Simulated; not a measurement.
Values are calculated unless marked as measured or tabulated.
Dispersion coefficients C6 (hartree bohr^6) between ground-configuration atoms and ions, from the Casimir-Polder integral (3/pi) of alpha_A(iw) alpha_B(iw). Code: a radial shooting solver on a logarithmic mesh with Libxc functionals. Model: scalar-relativistic Kohn-Sham, LDA (Slater exchange, VWN5 correlation), spin-polarised, spherical densities, finite nucleus; open shells are filled with parallel spins first (spin-orbit coupling, left out, can overturn this in heavy ions); Fermi nuclear charge, rms radius of each element as measured or else 0.836 A^(1/3) + 0.57 fm. Response by self-consistent Sternheimer equations with the Hartree and adiabatic LDA kernel, the relativistic mass of each level held fixed and spin-orbit coupling left out. For heavy and open-shell atoms this level of theory can miss by tens of per cent.

C6,N3+,Os+,Mn,Pb+
N3+,2.058,,,
Os+,21.01,218.1,,
Mn,31.01,338.1,607.1,
Pb+,21.39,221.9,343.3,225.9

Static polarisabilities (bohr^3): N3+ ([He] 2s2) 2.102, Os+ ([Xe] 4f14 5d6 6s1) 26.22, Mn ([Ar] 3d5 4s2) 65.82, Pb+ ([Hg] 6p1) 26.50. The combination rule 2 Ca Cb / ((alpha_b/alpha_a) Ca + (alpha_a/alpha_b) Cb) gives 340.5 for Pb+-Mn, against 343.3 from the integral.

Run times: 4 timed runs behind this needed 0.21 to 3.1 s of wall time each, on one thread (processor not recorded).
